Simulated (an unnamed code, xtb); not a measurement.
One start relaxed at several levels (xtb for GFN2-xTB, else the unnamed code in def2-TZVP; the unnamed code runs restricted): ScCl3, start shape: trigonal planar.

```xyz
4

Sc     0.0000     0.0000     0.0000
Cl    -0.1417     1.9751    -1.8130
Cl    -2.1370    -0.5870     1.5155
Cl     2.2787    -1.3882     0.2975
```
Charge 0, spin multiplicity 1.

The start has about D3h symmetry, which a relaxation tends to keep; saddle points are then followed down their imaginary modes, and whether a run stops on one can hang on numerical noise. Bonds are judged by distance (1.2 times the sum of covalent radii, 1.32 for bridging hydrogen, 1.5 where pieces are held stiffly; atoms across a flat four-ring of two O, N, S or halogen bridges, and doubly bridged s-block atoms, are not joined).

| level | first stationary point | lowering from it (kcal/mol) | final structure | point group | Cl–Sc bonds (Å) | lowest mode (cm⁻¹) | rough cost (core-s, shared machine) |
|---|---|---|---|---|---|---|---|
| GFN2-xTB | first-order saddle, 46i cm⁻¹ | 0.5 | same bonds, pyramidal, angles summing to 341° | C3v | 2.250 | 58 | - |
| PBE-D3(BJ) | minimum | 0.0 | same bonds, trigonal planar | D3h | 2.279 | 53 | 70 |
